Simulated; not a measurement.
```yaml
crystal:
  periodic: [false, false, false]
  atoms:
    - {symbol: C, position_ang: [-5.752539, -0.638211, 0.623908]}
    - {symbol: C, position_ang: [-4.872280, 0.046773, -0.128570]}
    - {symbol: C, position_ang: [-3.922717, -0.565300, -1.121769]}
    - {symbol: C, position_ang: [-2.434869, -0.469727, -0.724030]}
    - {symbol: C, position_ang: [-1.888528, 0.959425, -0.624181]}
    - {symbol: C, position_ang: [-0.416150, 1.046751, -0.198159]}
    - {symbol: C, position_ang: [0.582367, 0.463072, -1.206117]}
    - {symbol: C, position_ang: [2.056055, 0.639001, -0.814607]}
    - {symbol: C, position_ang: [2.486557, -0.146918, 0.429380]}
    - {symbol: C, position_ang: [3.969772, 0.024570, 0.773880]}
    - {symbol: C, position_ang: [4.405588, -0.784859, 1.993650]}
    - {symbol: S, position_ang: [6.136775, -0.519050, 2.549037]}
    - {symbol: Ag, position_ang: [7.372852, -1.043649, 0.635775]}
    - {symbol: H, position_ang: [-6.415341, -0.133503, 1.344546]}
    - {symbol: H, position_ang: [-5.846150, -1.735283, 0.543645]}
    - {symbol: H, position_ang: [-4.821893, 1.145436, -0.010345]}
    - {symbol: H, position_ang: [-4.190487, -1.632632, -1.272578]}
    - {symbol: H, position_ang: [-4.054689, -0.064658, -2.108780]}
    - {symbol: H, position_ang: [-2.288117, -0.987936, 0.250040]}
    - {symbol: H, position_ang: [-1.842648, -1.042496, -1.469754]}
    - {symbol: H, position_ang: [-2.021260, 1.471454, -1.605104]}
    - {symbol: H, position_ang: [-2.499001, 1.536643, 0.102856]}
    - {symbol: H, position_ang: [-0.299835, 0.541433, 0.786304]}
    - {symbol: H, position_ang: [-0.154382, 2.113592, -0.020296]}
    - {symbol: H, position_ang: [0.378895, -0.620092, -1.359744]}
    - {symbol: H, position_ang: [0.410396, 0.944521, -2.194607]}
    - {symbol: H, position_ang: [2.268434, 1.720697, -0.654882]}
    - {symbol: H, position_ang: [2.698074, 0.331207, -1.669465]}
    - {symbol: H, position_ang: [2.262774, -1.227354, 0.274631]}
    - {symbol: H, position_ang: [1.874277, 0.163326, 1.304771]}
    - {symbol: H, position_ang: [4.202200, 1.097251, 0.949486]}
    - {symbol: H, position_ang: [4.597304, -0.279962, -0.097093]}
    - {symbol: H, position_ang: [3.802115, -0.485871, 2.880284]}
    - {symbol: H, position_ang: [4.216453, -1.867650, 1.837910]}
basis:
  gaussian: {orbitals: def2-TZVP}
magnetization: {spin_polarized: true, initial_magnetization: 2}
hamiltonian: {xc: pbe0, dispersion: d4}
scf: {omitted_lower_state_checks: [starts]}
output: {orbitals: {seedname: orbitals}}
```

```sh
$ dft run in.yaml --threads 6 --pin off --events-out ev --progress --plain --max-ram 7833MiB
```

Does this run fit into the memory that it is given?

No. It has 544 basis functions, and the program plans for 9 GiB where 8 GiB are given.

The PBE0-D4/def2-TZVP single point behind this (34 atoms in its input) lasted 16 s of wall time on 6 threads of Arm Neoverse N1. The host was shared with other jobs. The program was a development build.
